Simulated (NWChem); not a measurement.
C4H5FO; SMILES C[C@H]1C=C(F)O1

```xyz
11

C     -0.1166     2.0947     0.5091
C      0.0749     0.9528    -0.4480
C      1.1312    -0.0942    -0.1688
C      0.0859    -0.9148    -0.0231
F     -0.1414    -2.1670     0.2390
O     -0.9542    -0.0943    -0.2454
H     -1.0658     2.6153     0.3124
H      0.7033     2.8197     0.3922
H     -0.1142     1.7297     1.5462
H      0.0110     1.2704    -1.5016
H      2.2129    -0.1367    -0.1192
```
Atoms are numbered in this order, from 1.

Computed with NWChem. Coordinates come from a PBE0/def2-SVP optimisation. GIAO values for the isolated, static molecule; σ is the absolute isotropic shielding, δ = σ(reference) − σ with the isolated reference molecule computed at the same levels (13C: tetramethylsilane, 19F: trichlorofluoromethane, 1H: tetramethylsilane).

For level PBE0/pcSseg-1:

- δ C3 (ppm) = 77.6
- δ C4 (ppm) = 159.8
- δ F5 (ppm) = -65.0
- δ H10 (ppm) = 4.71

Question: What are these values for level KT2/pcSseg-1?

Answer: 
| Property | Value |
|---|---|
| δ C3 (ppm) | 71.8 |
| δ C4 (ppm) | 152.5 |
| δ F5 (ppm) | -88.5 |
| δ H10 (ppm) | 4.82 |
